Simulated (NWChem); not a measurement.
AlH$_{4}$OCl; SMILES of its parts O.[AlH2][Cl]

```xyz
7

Al     0.8383    -0.5079    -0.0063
H      1.5746    -0.8608    -1.3631
H      1.3565    -0.9988     1.4174
Cl    -0.2315     1.3775    -0.0027
O     -0.9035    -1.5125    -0.0677
H     -1.5695    -0.8031    -0.0957
H     -1.0957    -2.0516     0.7121
```
Atoms are numbered in this order, from 1.

All runs: NWChem. Pople sets run with spherical d functions. All runs use the structure optimised with PBE0/def2-SVP. B3LYP is NWChem's, with the RPA form of VWN correlation. Vertical excitations in the gas phase; the lowest state need not have the same character in each row.

```tsv
level	lowest excitation, singlet (eV)	oscillator strength of that lowest state	lowest state with f > 0.02, singlet (eV)	orbital gap (eV)
PBE/6-31G*, full TDDFT	5.41	0.000	6.48	5.35
B3LYP/6-31G*, full TDDFT	6.03	0.000	7.10	7.01
Hartree-Fock/6-31G*, TDHF	7.94	0.009	9.52	13.63
CAM-B3LYP/6-31G*, full TDDFT	…	0.002	…	…
```

Q: Complete the blanks.

A: 
- CAM-B3LYP/6-31G*, full TDDFT, lowest excitation, singlet (eV): 6.56
- CAM-B3LYP/6-31G*, full TDDFT, lowest state with f > 0.02, singlet (eV): 7.83
- CAM-B3LYP/6-31G*, full TDDFT, orbital gap (eV): 9.80
